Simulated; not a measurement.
Consider the formal hydrolysis of the Si–N bond: `N[SiH2]C[TeH]` + H₂O → `O[SiH2]C[TeH]` + NH₃.

Calculated with an electronic-structure code (gas phase, PBE0-D4/def2-TZVP geometries, no zero-point term in ΔE). CCSD(T)/CBS adds triple-zeta CCSD(T) − MP2 to the extrapolated MP2 energy (def2 sets, frozen cores). This one scheme is used for every species. Functionals use def2-TZVPP. Elements past krypton have def2 core potentials. For Te outer-core shells are correlated without core-valence functions, which leaves a few kJ/mol of doubt a bond. One conformer a species, not always the lowest.

| level | ΔE (kJ/mol) |
| --- | --- |
| PBE-D4 | -45.3 |
| ωB97M-V | -47.4 |

(1) What does CCSD(T)/CBS give? (An estimate is asked.)

Largest T1 diagnostic among the species: 0.011.

Answers

(1) Computed: -45.0 kJ/mol. The listed levels differ from it by -0.3, -2.4 kJ/mol.

In def2-TZVPP, CCSD(T) changes the Hartree–Fock value by +4.3 kJ/mol (the triples alone add +0.1 kJ/mol) and MP2 changes it by +5.2 kJ/mol.

CCSD(T)/CBS has its own doubt, a few kJ/mol and more with outer-core shells, so smaller differences from it don't rank the levels.

Wall times of runs on species here (3 to 11 atoms): B97M-V/def2-TZVPP single point (3 runs), 0.55 to 10 s each; CCSD(T)/def2-TZVPP single point (4 runs), 0.3 s to 3.4 min each. They ran on 2 to 4 threads of AMD EPYC 7R13 or Arm Neoverse V2 (where recorded). Some hosts were shared, and the program was a development build.
